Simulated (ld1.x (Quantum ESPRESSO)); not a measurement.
# What the settings do to the PAW potential of curium (Cm)

Base potential:

ld1.x (Quantum ESPRESSO) 7.5 input, shortened:

```
&input
   title='Cm', zed=96., rel=1, dft='PBE', iswitch=3,
   config='[Rn] 5f7 6d1 7s2 7p0'
 /
 &inputp
   pseudotype=3, lpaw=.true., tm=.true., lloc=-1, rcloc=2.10,
   nlcc=.true., new_core_ps=.true., rcore=1.70,
   which_augfun='GAUSS', rmatch_augfun=1.30
 /
8
6S  1  0   2.00   0.00  1.70  2.05  0.0
7S  2  0   2.00   0.00  1.70  2.05  0.0
6P  2  1   6.00   0.00  2.20  2.50  0.0
7P  3  1   0.00   0.00  2.20  2.50  0.0
6D  3  2   1.00   0.00  1.90  2.40  0.0
6D  3  2   0.00   0.70  1.90  2.40  0.0
5F  4  3   7.00   0.00  1.60  1.70  0.0
5F  4  3   0.00   2.65  1.60  1.70  0.0
 &test
   configts(1)='5f7 6s2 6p6 6d1 7s2 7p0'
 /
```

All-electron outer shells of the reference configuration (PBE, scalar-relativistic, ld1.x):

| shell | level (eV) | outermost node (bohr) | outermost maximum (bohr) |
| --- | --- | --- | --- |
| 5p | -247.49 | 0.38 | 0.65 |
| 5d | -121.04 | 0.40 | 0.73 |
| 6s | -56.05 | 0.72 | 1.23 |
| 6p | -25.95 | 0.82 | 1.49 |
| 5f | -6.80 | 0.40 | 0.91 |
| 7s | -4.53 | 1.60 | 3.23 |
| 6d | -2.01 | 0.98 | 2.25 |
| 7p | -1.11 | 2.06 | 4.82 |

Cutoffs, loose and tight: the cutoffs (Ry, on a coarse ladder) from which the occupation-weighted sum of valence levels, in a spherical-Bessel basis at the reference potential, stays within 10 and 1 mRy of its value at 400 Ry. They do not see the model core or the augmentation charge, which bear on the density cutoff. Test errors are all-electron minus pseudo excitation energies from the reference, over the configurations 5f7 6s2 6p6 6d1 7s1 7p0; 5f7 6s2 6p6 6d1 7s0 7p0; 5f7 6s2 6p6 6d0 7s0 7p0; 5f7 6s2 6p6 6d1.5 7s1.5 7p0; 5f7 6s2 6p5 6d1 7s2 7p0; 5f7 6s2 6p6 6d2 7s1 7p0; 5f7 6s2 6p6 6d2 7s0 7p0. A dash means not determined; rows that change the core or the reference have their own tests. The largest error is taken over the tests solved by every variant that gives reliable tests at all: 5f7 6s2 6p6 6d0 7s0 7p0; 5f7 6s2 6p6 6d1 7s0 7p0; 5f7 6s2 6p6 6d1 7s1 7p0; 5f7 6s2 6p6 6d1.5 7s1.5 7p0.

A true bound ghost makes a file unfit for plane-wave use even where its test errors are small: the radial tests pick states by their node count and pass the ghost by.

Cutoffs are not given where the Bessel-basis levels miss the radial ones by over 6 mRy, ghosts where they miss by over 20 mRy; a channel whose overlap is not positive is not tested.

A file whose overlap is not positive is unfit for use, and its test errors describe a broken file.

```csv
change,outcome,"cutoff, loose","cutoff, tight",bound ghosts,largest test error (meV)
base,"generated, overlap not positive",–,–,not determined (overlap not positive),-21
"wave 5f channel at 2.65 Ry: rcut 1.60, rcutus 1.70 bohr becomes 5f channel at -0.3 Ry: rcut 1.60, rcutus 1.70 bohr","generated, overlap not positive",–,–,not determined (overlap not positive),-22
"waves 5f (bound): rcut 1.60, rcutus 2.58 bohr; 5f channel at 2.65 Ry: rcut 1.60, rcutus 2.58 bohr","generated, overlap not positive",–,–,not determined (overlap not positive),-30
"waves 6d (bound): rcut 1.90, rcutus 2.46 bohr; 6d channel at 0.7 Ry: rcut 1.90, rcutus 2.46 bohr","generated, overlap not positive",–,–,not determined (overlap not positive),-21
"waves 6p (bound): rcut 2.16, rcutus 2.30 bohr; 7p (bound): rcut 2.16, rcutus 2.30 bohr","generated, overlap not positive",–,–,not determined (overlap not positive),-27
"augmentation PSQ, inside the norm-conserving radii","generated, overlap not positive",–,–,not determined (overlap not positive),-127
core correction Bessel-smoothed model core inside 0.76 bohr,"generated, overlap not positive",–,–,not determined (overlap not positive),-21
local potential all-electron potential smoothed inside 1.75 bohr (lloc = -1),"generated, overlap not positive",–,–,not determined (overlap not positive),-19
"core [Xe] 4f14 5d10 6s2, valence charge 16; reference 5f7 6p6 6d0 7s0 7p0; waves now 7s (bound): rcut 2.05, rcutus 2.35 bohr; 7s channel at 1.15 Ry: rcut 2.05, rcutus 2.35 bohr; 6p (bound): rcut 2.35, rcutus 2.70 bohr; 7p (bound): rcut 2.35, rcutus 2.70 bohr; 6d (bound): rcut 2.70, rcutus 2.85 bohr; 6d channel at 0.7 Ry: rcut 2.70, rcutus 2.85 bohr; 5f (bound): rcut 1.05, rcutus 1.40 bohr; 5f channel at 2.65 Ry: rcut 1.05, rcutus 1.40 bohr; local potential all-electron potential smoothed inside 2.25 bohr (lloc = -1); core correction a·sin(br)/r model core, default radius (ld1.x builds one for every PAW set, though the input has nlcc=.false.); augmentation GAUSS, radius 0.75 bohr","generated, overlap not positive",–,–,"s (p not tested, overlap not positive)",test run stopped at test 1 of 7 (negative rho)
```

(1) What comes out with this change to the base: local potential all-electron potential smoothed inside 0.88 bohr (lloc = -1)?

(2) What comes out with this change to the base: waves 6s (bound): rcut 1.28, rcutus 1.36 bohr; 7s (bound): rcut 1.28, rcutus 1.36 bohr?

Answers

(1) outcome: generated, overlap not positive; bound ghosts: d (s, p, f not tested, overlap not positive); largest test error (meV): -20. A file whose overlap is not positive is unfit for use, and its test errors describe a broken file.

(2) outcome: generated; cutoff, loose: 50 Ry; cutoff, tight: 100 Ry; bound ghosts: none; largest test error (meV): -19.

Cost: 11 timed runs behind this took 4.1 to 7.4 s of wall time each (median 4.7 s), on one thread (processor not recorded).
